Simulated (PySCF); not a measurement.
Gas-phase reaction: CF₃Br + Br₂ + 2 Cl₂ ⇌ 3 BrF + CCl₄

Computed with PySCF (xtb for GFN2) and rigid-rotor harmonic-oscillator thermochemistry at 1 bar. † marks an energy on the PBE0/def2-TZVP geometry and frequencies; other levels use their own. All species are closed-shell singlets. B3LYP is the form with VWN-RPA correlation. Br: all electrons, no relativistic terms. The harmonic model lacks anharmonicity and excited electronic states, which grow with temperature; levels with a mode under 35 cm⁻¹ are left out.

| level | ΔE electronic, kJ | ΔH°(298 K), kJ | ΔS°(298 K), J/K | ΔG°(800 K), kJ |
|---|---|---|---|---|
| B3LYP/def2-TZVP† | 374 | 366 | 7 | 358 |
| BLYP/def2-TZVP† | 347 | 340 | 7 | 331 |
| GFN2-xTB | 321 | 312 | 12 | 299 |
| HF/def2-TZVP† | 444 | 436 | 7 | 428 |
| PBE/def2-SVP | 391 | 383 | 7 | 375 |
| PBE/def2-TZVP† | 356 | 348 | 7 | 340 |
| LDA/def2-TZVP† | 380 | 372 | 7 | 364 |
ΔH° is lowest at GFN2-xTB and highest at HF/def2-TZVP†. No reference value is set beside these.
